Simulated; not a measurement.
The structure below was handed to an optimiser as a first guess. C2H5Te (intended: SMILES [CH2][Te]C), flat 2D drawing taken as the geometry.

```xyz
8

C     -2.0486     0.0200     0.0000
Te    -0.2201     1.0568     0.0000
C      1.5920    -0.0084     0.0000
H     -2.9758     0.5651     0.0000
H     -2.0570    -1.0564     0.0000
H      2.5269    -0.5579     0.0000
H      2.1392     0.9226     0.0000
H      1.0433    -0.9419     0.0000
```
Charge 0, spin multiplicity 2.

Calculation: PBE0/def2-TZVP with def2 ECPs, unrestricted as run.

After 103 energy evaluations the energy has fallen by 349.6 kJ/mol and it ends as a complex of CH2Te + CH3 (closest contact H5···H7 2.6 Å). Against the intended bonding: No longer counted as bonds: Te2–C3 (2.10 → 4.37 Å). The end point (C1): minimum of the loosely bound pieces.

Final geometry:
```xyz
8

C     -1.8734     0.3258     0.1119
Te    -1.6082     2.1333    -0.5438
C      1.8335    -0.5162    -0.0400
H     -2.8626    -0.0614     0.3341
H     -1.0362    -0.3475     0.2739
H      2.2658    -0.6521     0.9409
H      1.4003     0.4361    -0.3142
H      1.8808    -1.3181    -0.7627
```

Another start of this set ends 165.6 kJ/mol lower at this level (the intended structure, SMILES [CH2][Te]C; Cs). At the end point <S²> = 0.75. The run left the plane of its flat start without a push: numerical noise or an electronic solution of lower symmetry broke it. Spin–orbit coupling is left out, which matters for heavy atoms. Which piece holds the spin is not read from the run. Distances between the pieces and their soft modes are only loosely converged. Bonds are judged by distance (1.2 times the sum of covalent radii, 1.32 for bridging hydrogen, 1.5 where pieces are held stiffly; atoms across a flat four-ring of two O, N, S or halogen bridges, and doubly bridged s-block atoms, are not joined).
